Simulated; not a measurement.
B3LYP has the VWN-RPA correlation part, as in Gaussian. 

Cartesian coordinates (Å):
```xyz
11

C      0.7218    -0.7665    -0.0028
C     -0.7211    -0.7672     0.0011
C      1.2764     0.5623    -0.0028
C     -1.2769     0.5611     0.0041
Si    -0.0009     1.9921     0.0022
H      1.3089    -1.7019    -0.0055
H     -1.3073    -1.7031     0.0017
H      2.3739     0.6821    -0.0057
H     -2.3745     0.6799     0.0073
Li     0.0045     0.2286     1.6998
Li    -0.0047     0.2324    -1.6993
```
Charge 0, spin multiplicity 1.

**Question.** Estimate the vertical ionisation energy (Delta-SCF), total energy and HOMO–LUMO gap that the program with B3LYP-D3(BJ)/def2-SVPD // PBE-D3(BJ)/def2-SVP returns for this input.

**Answer.** 
| Quantity | Value |
|---|---|
| vertical ionisation energy (Delta-SCF) | 7.13 eV |
| total energy | -459.2522 Ha |
| HOMO–LUMO gap | 4.26 eV |
